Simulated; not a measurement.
Results of a calculation; reference values are marked as such.
H, configuration 1s0.75 2s0.25 (fractional occupations, a model configuration).

Level of theory: scalar-relativistic Kohn-Sham, PBE, spin-unpolarised, spherical densities, finite nucleus; Gaussian nuclear charge, rms radius 0.8783 fm; without spin polarisation the odd electron is poorly described (a radial shooting solver on a logarithmic mesh with Libxc functionals).

Energy parts (Ry):
total: -0.78886
kinetic: 0.77209
electron-nucleus: -1.57606
Hartree: 0.40682
exchange-correlation: -0.39171

Orbitals (lengths in bohr, moments of r in powers of bohr; r(max) is where P^2 peaks):
[
 {"orbital": "1s", "occ.": "0.75", "eigenvalue (Ry)": "-0.63207", "r(max)": "0.9823", "<r>": "1.525", "<r^2>": "3.153"},
 {"orbital": "2s", "occ.": "0.25", "eigenvalue (Ry)": "-0.06132", "r(max)": "7.715", "<r>": "8.869", "<r^2>": "91.13"}
]

The highest occupied level is 2s at -0.834 eV. Summed over all electrons, <r^2> = 25.15 bohr^2, which gives a Langevin (diamagnetic) susceptibility term of -19.9 x 10^-6 cm^3/mol.

Run on one thread of a shared host, so times are rough (Arm Neoverse N1): 0.16 s of CPU time, 0.16 s wall, 50 iterations on 2309 mesh points.

Empty levels of this run are not shown, since the potential may be unsettled where no density lies.
